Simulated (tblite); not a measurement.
Calculated harmonic vibrations of the isolated species, GFN2-xTB (tblite), most abundant isotopes, no scaling. Errors from tens to a few hundred cm⁻¹ against measured bands are possible. Modes of hydrogen on phosphorus and silicon can be 10 to 20 % off. One conformer each. Thermal functions are those of the rigid rotor and harmonic oscillator, without mixing of conformers.

Task: Order these by their zero-point energy, highest first (kJ/mol).
A. `C=C(C)O[SiH-]C(F)F`
B. `CC(=O)p1cc(F)c(F)c1`
C. `[PH+](C=C)(C=C)C1CCC1`
D. `CC(C#N)C#N`
E. `C=C[SiH]1OC(=O)C(=O)O1`
F. `CCNC(=O)[SiH2]N`
G. `NC[SiH2]N[SiH3]`

Result: C (504.4), F (347.6), G (286.3), A (263.8), B (248.1), E (202.6), D (187.7).

```tsv
SMILES	atoms	mass (u)	symmetry number	modes under 300 cm⁻¹	ZPE (kJ/mol)	S translation (J/(mol K))	S rotation	S vibration	S	Cp
C=C[PH+](C=C)C1CCC1	23	141.08	1	9	504.4	170.6	124.8	154.6	450.0	180.3
CCNC(=O)[SiH2]N	17	118.06	1	7	347.6	168.4	120.2	126.4	415.0	157.9
NC[SiH2]N[SiH3]	15	106.04	1	7	286.3	167.0	116.2	119.9	403.1	146.2
C=C(C)O[SiH-]C(F)F	15	137.02	1	7	263.8	170.2	123.0	130.2	423.4	154.6
CC(=O)p1cc(F)c(F)c1	15	162.00	1	7	248.1	172.3	125.9	125.4	423.6	161.7
C=C[SiH]1OC(=O)C(=O)O1	13	143.99	1	5	202.6	170.8	122.3	108.2	401.3	143.3
CC(C#N)C#N	10	80.04	1	4	187.7	163.5	111.4	54.3	329.2	96.4
```

Entropies and Cp are for 298.15 K and 1 bar.

Run times: 6 of the runs behind this (GFN2-xTB harmonic vibrations; inputs of 13 to 23 atoms) took 0.33 to 1.1 s of wall time each (median 0.85 s), on one thread of various Arm Neoverse and Intel Xeon processors. The hosts were shared, so the times are rough.
